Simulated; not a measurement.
Os4+, 72 electrons, occupied as [Xe] 4f14 5d4. Method: scalar-relativistic Kohn-Sham, PBE, spin-polarised, spherical densities, point nucleus; open shells are filled with parallel spins first (spin-orbit coupling, left out, can overturn this in heavy ions); computed with a radial shooting solver on a logarithmic mesh with Libxc functionals.

X-ray form factor f0, the Fourier transform of the density (f0(0) = 72):

| sin(theta)/lambda (1/angstrom) | f0 (electrons) |
|---|---|
| 0.05 | 71.407 |
| 0.1 | 69.716 |
| 0.15 | 67.157 |
| 0.2 | 64.027 |
| 0.25 | 60.620 |
| 0.3 | 57.165 |
| 0.4 | 50.665 |
| 0.5 | 45.044 |
| 0.6 | 40.274 |
| 0.8 | 32.603 |
| 1 | 26.711 |
| 1.25 | 21.409 |
| 1.5 | 17.987 |
| 2 | 14.173 |

Run time: the run behind this took 0.34 s on one thread (processor not recorded).
